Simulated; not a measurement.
Stepwise reaction of `[O]=[Mo](=[O])([F])[F]` with methanol, as a gas-phase model of exchange steps in deposition or etching. ΔE in kJ/mol; ΔG adds harmonic PBE0-D4 terms to CCSD(T)/CBS, at 1 bar.

Computed with an electronic-structure code on PBE0-D4/def2-TZVP structures; ΔE is electronic, products minus reactants. CCSD(T)/CBS adds triple-zeta CCSD(T) − MP2 to the extrapolated MP2 energy (def2 sets, frozen cores). This one scheme is used for every species. DFT in def2-TZVPP. B3LYP here is the variant with VWN-RPA as its local correlation; programs differ in this. Elements past krypton have def2 core potentials. For Mo outer-core shells are correlated without core-valence functions, which leaves a few kJ/mol of doubt a bond. Each species was taken in one conformer, which may not be the lowest.

| step | reaction | PBE-D4 | B3LYP-D4 | ωB97M-V | CCSD(T)/CBS | ΔG(500 K) |
| --- | --- | --- | --- | --- | --- | --- |
| 2 | `C[O][Mo](=[O])(=[O])[F]` + CH₃OH → `C[O][Mo](=[O])(=[O])[O]C` + H–F | 19.2 | 16.8 | 22.8 | 11.3 | 14.4 |

Give the row of step 1, `[O]=[Mo](=[O])([F])[F]` + CH₃OH → `C[O][Mo](=[O])(=[O])[F]` + H–F. (An estimate is asked.)

The calculation gave: 
| step | reaction | PBE-D4 | B3LYP-D4 | ωB97M-V | CCSD(T)/CBS | ΔG(500 K) |
| --- | --- | --- | --- | --- | --- | --- |
| 1 | `[O]=[Mo](=[O])([F])[F]` + CH₃OH → `C[O][Mo](=[O])(=[O])[F]` + H–F | 8.6 | 4.9 | 12.0 | 0.1 | -1.9 |

By hand: ΔE of the 2 steps together at CCSD(T)/CBS.

(0.1) + (11.3) = 11.4 kJ/mol, or 5.7 kJ/mol a step.

In ΔE each step is higher than the one before. ΔG lies between -1.9 and 14.4 kJ/mol a step. PBE-D4 differs from CCSD(T)/CBS by 7.9 to 8.5 kJ/mol a step. Isolated molecules leave out the surface, adducts and barriers. Largest T1 diagnostic: 0.025.

Wall times of runs on species here (2 to 13 atoms): PBE-D4/def2-TZVPP single point (5 runs), 0.2 to 7.5 s each on 2 to 4 threads, plus one NVIDIA H100 GPU for one of the runs; PBE0-D4/def2-TZVP vibrational analysis (5 runs), 1.2 s to 2.7 min each on 2 to 4 threads, plus one NVIDIA H100 GPU for one of the runs. They ran on AMD EPYC 7R13 or Arm Neoverse V1 (where recorded). Some hosts and some GPUs were shared with other jobs. The program was a development build.
